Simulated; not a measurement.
A set of 12 reactions (silylene loss), with CCSD(T)/CBS values in kJ/mol:

| reaction | ΔE |
| --- | --- |
| `N[SiH](O)S[SiH3]` → `N[SiH](O)S` + `[SiH2]` | 300.0 |
| `O=C(O)O[SiH3]` → `O=C(O)O` + `[SiH2]` | 317.7 |
| `[SiH3][Ga]1[CH2][CH2]1` → `[CH2]1[CH2][GaH]1` + `[SiH2]` | 311.7 |
| `[CH3][AlH][SnH2][SiH3]` → `[CH3][AlH][SnH3]` + `[SiH2]` | 271.8 |
| `BB[SiH3]` → `BB` + `[SiH2]` | 232.8 |
| `[SiH3]OC[SiH2]S` → `OC[SiH2]S` + `[SiH2]` | 323.4 |
| `O[SiH2]S[SiH3]` → `O[SiH2]S` + `[SiH2]` | 297.9 |
| `[CH3][GeH]([F])[SiH3]` → `[CH3][GeH2][F]` + `[SiH2]` | 248.4 |
| `CB(F)[SiH3]` → `CBF` + `[SiH2]` | 208.6 |
| `[SiH3][SbH][Cl]` → `[Cl][SbH2]` + `[SiH2]` | 272.4 |
| `CBS[SiH3]` → `CBS` + `[SiH2]` | 286.9 |
| `C[CH2][SbH][SiH3]` → `C[CH2][SbH2]` + `[SiH2]` | 271.3 |

Gas-phase electronic energies from the program, PBE0-D4/def2-TZVP geometries. CCSD(T)/CBS is the MP2 limit (def2-TZVPP, def2-QZVPP) plus CCSD(T) − MP2 in def2-TZVPP, frozen cores. This one scheme is used for every species. Functionals use def2-TZVPP. B3LYP here is the variant with VWN-RPA as its local correlation; programs differ in this. Elements past krypton have def2 core potentials. For Ga, Ge, Sb, Sn outer-core shells are correlated without core-valence functions, which leaves a few kJ/mol of doubt a bond. Scalar relativity is left out up to krypton. Each species was taken in one conformer, which may not be the lowest.

(1) Give the mean, mean absolute and largest difference (level minus CCSD(T)/CBS, kJ/mol) for: PBE-D4, r2SCAN-D4, PBE0-D4, ωB97X-V, ωB97M-V, PBE, r2SCAN, PBE0, B3LYP, MP2/def2-TZVPP, SCS-MP2/def2-TZVPP, MP2/def2-QZVPP, SCS-MP2/def2-QZVPP, MP2/CBS(def2). (An estimate is asked.)

The largest T1 diagnostic in the set is 0.016, for `[SiH3][Ga]1[CH2][CH2]1` (customary mark 0.02).

CCSD(T)/CBS is a level of theory with its own doubt, and the functionals carry their triple-zeta basis error, so these figures describe this set and don't rank the functionals.

Answers

(1) The program gave:
```tsv
level	mean	mean absolute	largest
PBE-D4	7.1	10.1	28.4
r2SCAN-D4	20.8	20.8	27.1
PBE0-D4	12.9	12.9	19.7
ωB97X-V	6.2	8.5	-14.2
ωB97M-V	-7.6	7.6	-11.1
PBE	-1.3	8.3	18.4
r2SCAN	18.6	18.6	25.5
PBE0	5.5	7.2	14.2
B3LYP	-16.5	16.8	-23.0
MP2/def2-TZVPP	10.3	11.4	16.4
SCS-MP2/def2-TZVPP	-2.6	5.1	-17.2
MP2/def2-QZVPP	15.8	15.8	20.9
SCS-MP2/def2-QZVPP	2.8	5.1	11.3
MP2/CBS(def2)	19.5	19.5	24.7
```

Wall-clock times of runs on species here (3 to 13 atoms): PBE-D4/def2-TZVPP single point (25 runs), 0.3 to 4.4 s each; r2SCAN-D4/def2-TZVPP single point (25 runs), 0.55 to 9 s each; wB97X-V/def2-TZVPP single point (25 runs), 0.7 to 15 s each; wB97M-V/def2-TZVPP single point (25 runs), 0.85 to 23 s each; PBE0-D4/def2-TZVP relaxation (25 runs), 1.3 s to 2.4 min each; CCSD(T)/def2-TZVPP single point (25 runs), 0.35 s to 7.6 min each. They ran on 2 to 4 threads of various AMD EPYC, Arm Neoverse and Intel Xeon processors (where recorded). Some hosts were shared, so the times are rough. The program was a development build.
